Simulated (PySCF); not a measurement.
C₆H₁₄N, SMILES CC([N]C(C)C)C, doublet at its GFN2-xTB optimised geometry (Å):

```
21

C      0.2670     0.8232     0.0000
C     -0.2449     0.0880    -1.2598
C      0.2304    -1.3681    -1.2225
N      0.2939     0.7269    -2.3905
C     -0.5340     1.5929    -3.1265
C      0.2623     2.8378    -3.5309
C     -0.9990     0.8499    -4.4000
H      1.3531     0.8232     0.0000
H     -0.0848     1.8521     0.0000
H     -0.0981     0.3198     0.8915
H     -1.3531     0.1221    -1.2385
H     -0.1616    -1.9090    -2.0801
H     -0.1111    -1.8521    -0.3108
H      1.3152    -1.3968    -1.2631
H     -1.4422     1.8936    -2.5657
H     -0.3396     3.4780    -4.1710
H      1.1608     2.5372    -4.0615
H      0.5550     3.3956    -2.6449
H     -1.5884    -0.0226    -4.1284
H     -0.1298     0.5250    -4.9644
H     -1.6038     1.5146    -5.0115
```

Computed with unrestricted PBE0/def2-SVP (PySCF).

Map of the log10 of the electron density (e/bohr³), floored at −4 on the plane z = 1.5 Å:

```
|                           |
|                           |
|                           |
|                           |
|            ...            |
|          .:::::.          |
|          :--=--:..        |
|         .-=====--:.       |
|         :-=+*++=--:.      |
|        .-=*###*+=-:.      |
|        :=*#%%%#*+=-:      |
|        :=*%@@@%*+=-:      |
|        :=*%@@@%*+-:.      |
|        :=*%@@%#*=-:       |
|        .-+*###*=-:.       |
|         :-++*+=-:.        |
|         .:-==--:.         |
|          ..:::.           |
|            ...            |
|             .             |
|                           |
|                           |
|                           |
|                           |
|                           |
|                           |
|                           |
```
Scale: ten equal steps from -4.00 (start of ' ') to -1.55 (end of '@'), in the order ' .:-=+*#%@'; x runs from -4.00 to 4.00, y from -4.00 (bottom) to 4.00 (top).
